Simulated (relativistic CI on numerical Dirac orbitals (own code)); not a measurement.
Radial Dirac CI calculation of Cn2+.

Command:

```sh
python run_levels.py task.json out
```

Input:

```
atom Cn  Z=112  charge=2  electrons=110
nucleus A=285  rms_radius_fm=6.0716
hamiltonian dirac-coulomb  breit=on  qed=on  c_scale=1
orbitals kli  potential=per-configuration
slater_scale 1
correlation none
mixing on
grid step=0.0125 r_max=107.9
scf mixing=0.4 start=green max_iterations=79 tolerance=1e-14 node_fill=0.05
configurations
  [Rn] 5f14 6d9 7s
end
```

Output:

```
SCF 1: [Rn] 5f14 6d9 7s
 iter      energy (Ha)   residual   last orbital (Ha)
    1    -47257.430363   3.39e+00     -2.13758
    2    -47319.028832   1.53e+00     -1.33703
    3    -47325.762635   5.56e-01     -1.15797
    4    -47326.779132   2.08e-01     -1.21226
    5    -47326.877867   3.55e-02     -1.20087
    6    -47326.896172   9.73e-03     -1.21069
    7    -47326.897199   2.81e-03     -1.21211
    8    -47326.897828   2.13e-04     -1.21328
    9    -47326.897936   2.18e-04     -1.21343
   10    -47326.897900   3.52e-06     -1.21338
   11    -47326.897900   3.01e-06     -1.21339
   12    -47326.897900   9.37e-08     -1.21339
   13    -47326.897900   7.16e-08     -1.21339
   14    -47326.897900   2.73e-09     -1.21339
   15    -47326.897900   1.45e-09     -1.21339
   16    -47326.897900   6.39e-10     -1.21339
   17    -47326.897900   4.69e-11     -1.21339
   18    -47326.897900   1.43e-11     -1.21339
   19    -47326.897900   8.07e-12     -1.21339
   20    -47326.897900   2.38e-12     -1.21339
   21    -47326.897900   4.59e-12     -1.21339
   22    -47326.897900   1.65e-12     -1.21339
   23    -47326.897900   1.11e-12     -1.21339
   24    -47326.897900   6.84e-13     -1.21339
   25    -47326.897900   7.80e-13     -1.21339
   26    -47326.897900   1.80e-13     -1.21339
   27    -47326.897900   3.26e-13     -1.21339
   28    -47326.897900   2.35e-13     -1.21339
   29    -47326.897900   2.51e-13     -1.21339
   30    -47326.897900   1.40e-13     -1.21339
   31    -47326.897900   1.66e-13     -1.21339
   32    -47326.897900   4.58e-14     -1.21339
   33    -47326.897900   8.99e-14     -1.21339
   34    -47326.897900   7.21e-14     -1.21339
   35    -47326.897900   2.62e-14     -1.21339
   36    -47326.897900   2.96e-14     -1.21339
   37    -47326.897900   1.43e-14     -1.21339
   38    -47326.897900   1.95e-14     -1.21339
   39    -47326.897900   4.57e-14     -1.21339
   40    -47326.897900   1.98e-14     -1.21339
   41    -47326.897900   6.41e-14     -1.21339
   42    -47326.897900   3.29e-14     -1.21339
   43    -47326.897900   2.19e-14     -1.21339
   44    -47326.897900   5.63e-14     -1.21339
   45    -47326.897900   7.74e-14     -1.21339
   46    -47326.897900   3.91e-14     -1.21339
   47    -47326.897900   2.46e-14     -1.21339
   48    -47326.897900   2.54e-14     -1.21339
   49    -47326.897900   5.52e-14     -1.21339
   50    -47326.897900   6.14e-14     -1.21339
   51    -47326.897900   2.37e-14     -1.21339
   52    -47326.897900   2.44e-14     -1.21339
   53    -47326.897900   1.48e-14     -1.21339
   54    -47326.897900   1.63e-14     -1.21339
   55    -47326.897900   1.71e-14     -1.21339
   56    -47326.897900   5.58e-14     -1.21339
   57    -47326.897900   9.04e-14     -1.21339
   58    -47326.897900   1.85e-14     -1.21339
      ... 1 steps not shown
   60    -47326.897900   2.45e-14     -1.21339
   61    -47326.897900   3.67e-14     -1.21339
   62    -47326.897900   1.54e-14     -1.21339
   63    -47326.897900   1.01e-14     -1.21339
   64    -47326.897900   5.74e-14     -1.21339
   65    -47326.897900   2.66e-14     -1.21339
   66    -47326.897900   5.10e-14     -1.21339
   67    -47326.897900   1.44e-14     -1.21339
   68    -47326.897900   2.20e-14     -1.21339
   69    -47326.897900   9.07e-14     -1.21339
   70    -47326.897900   4.57e-14     -1.21339
   71    -47326.897900   9.41e-15     -1.21339
orbital energies (Ha): 5f5/2 -3.7455  5f7/2 -3.5170  6s -5.9243  6p1/2 -4.5218  6p3/2 -2.9157  6d3/2 -1.3291  6d5/2 -1.2002  7s -1.2134
configuration averages (Ha): Dirac-Coulomb, Breit, QED
  6d9 7s                      -47326.897900   79.702047   56.939566
levels: no., configuration, term, J, E (cm-1), weight
   1 6d9 7s                 3D   3                0.0  1.00
   2 6d9 7s                 3D   2             6763.8  0.68
   3 6d9 7s                 3D   1            24478.5  1.00
   4 6d9 7s                 1D   2            31620.9  0.68
lowest total energy -47190.316741 Ha
end: converged
```

Against the reference input this run has: SCF tolerance 1e-14. The reference run ends at -47190.316741 Ha with Breit and QED terms. The iteration limit was 79 against 150. The change (SCF tolerance 1e-14) leaves the energy and the levels as they were.

With so few configurations and no correlation, terms lie too far apart (by 10 to 50 % or more near neutrality), their order can be wrong, and levels of other configurations are missing. Terms and fine structure of an open d or f shell near neutrality can be off by tens of per cent either way.
